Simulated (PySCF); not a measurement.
AgI (SMILES [Ag][I]), singlet, at a GFN2-xTB geometry (such geometries of metal compounds can be far from the true shape) (core potentials on Ag, I).

PySCF was given this input:
```python
from pyscf import gto, scf, dft

mol = gto.M(
    atom='''
Ag   -0.000000   -0.000000   -1.361175
I     0.000000    0.000000    1.207080
''',
    basis='def2-tzvp',
    ecp={'Ag': 'def2-tzvp', 'I': 'def2-tzvp'},
    charge=0,
    spin=0,
    verbose=4,
)

mf = dft.RKS(mol)
mf.xc = 'bhandhlyp'
mf.kernel()
```

Q: What number of basis functions does BHANDHLYP/def2-TZVP (PySCF) give?

A: 90

Q: What is the computed total energy (BHANDHLYP/def2-TZVP)?

A: -444.6036 Eh

Q: Predict the HOMO-LUMO gap from BHANDHLYP/def2-TZVP.

A: 5.18 eV

Q: What nuclear repulsion energy does BHANDHLYP/def2-TZVP give?

A: 97.8716 Eh

Q: Give the HOMO energy at the level BHANDHLYP/def2-TZVP.

A: -7.63 eV
